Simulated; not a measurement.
Input:

Input:
```yaml
crystal:
  periodic: [false, false, false]
  atoms:
    - {symbol: I, position_ang: [-0.00000000, -0.00000000, -1.30342046]}
    - {symbol: I, position_ang: [0.00000000, 0.00000000, 1.30342046]}
basis:
  gaussian:
    orbitals: def2-SVP
hamiltonian:
  xc: {name: PBE0}
total_charge: 1
magnetization: {spin_polarized: true, initial_magnetization: 1}
```

What final total energy does it print?

-595.08676 Eh (PBE0/def2-SVP). The basis has 52 functions.
